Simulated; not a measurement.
`[CH3][Sn]([NH2])([F])[F]` → F₂ + `[CH3][Sn][NH2]` at 298.15 K and 1 bar (stannylene formation by 1,1-elimination).

Calculated with an electronic-structure code (gas phase, PBE0-D4/def2-TZVP geometries, no zero-point term in ΔE). CCSD(T)/CBS adds triple-zeta CCSD(T) − MP2 to the extrapolated MP2 energy (def2 sets, frozen cores). This one scheme is used for every species. Elements past krypton have def2 core potentials. For Sn outer-core shells are correlated without core-valence functions, which leaves a few kJ/mol of doubt a bond. Each species was taken in one conformer, which may not be the lowest.

| species | CCSD(T)/CBS energy (Eh) | H − E (kJ/mol) | S (J/(mol·K)) |
| --- | --- | --- | --- |
| `[CH3][Sn]([NH2])([F])[F]` | -509.47039 | 196.8 | 399.1 |
| F₂ | -199.39789 | 15.3 | 201.9 |
| `[CH3][Sn][NH2]` | -309.80337 | 174.8 | 329.1 |

H − E and S are ideal-gas, rigid-rotor, harmonic terms from PBE0-D4/def2-TZVP, for one conformer and one mirror image of each species. 1 Eh = 2625.50 kJ/mol, R = 8.31446 J/(mol·K).

Task: By hand: ΔE, ΔH, ΔS and ΔG.

Result: ΔE = (-199.39789) + (-309.80337) − (-509.47039) = 0.26913 Eh = 706.6 kJ/mol. Δ(H − E) = 15.3 + 174.8 − 196.8 = -6.7, so ΔH = 699.9 kJ/mol. ΔS = 201.9 + 329.1 − 399.1 = 131.9 J/(mol·K). ΔG = 699.9 − 298.15 × (131.9)/1000 = 660.6 kJ/mol.

Task: By hand: the equilibrium constant, and the temperature at which ΔG would vanish if ΔH and ΔS stayed fixed.

Result: log₁₀ K = −ΔG/(RT ln 10) = -115.7. ΔG = 0 at ΔH/ΔS = 5306 K, far beyond where these terms or the molecules hold.

The number of gas molecules changes by +1, which sets the sign of ΔS. A doubt of 5 kJ/mol in ΔE shifts log₁₀ K by 0.9 here. Other conformers and mirror images would add mixing entropy, several J/(mol·K) or more a flexible species. Modes under 60 cm⁻¹, often nearly free rotors, make the harmonic entropy too high. These are equilibria of isolated gas molecules and say nothing of rates. Largest T1 diagnostic: 0.016 (customary marks: 0.02 for closed shells, 0.045 for open ones).

Wall-clock times of runs on species here (2 to 10 atoms): PBE0-D4/def2-TZVP relaxation (3 runs), 1.4 to 75 s each; PBE0-D4/def2-TZVP vibrational analysis (3 runs), 1.4 to 75 s each. They ran on 2 to 4 threads of AMD EPYC 9R45 (where recorded). Some hosts were shared, so the times are rough. The program was a development build.
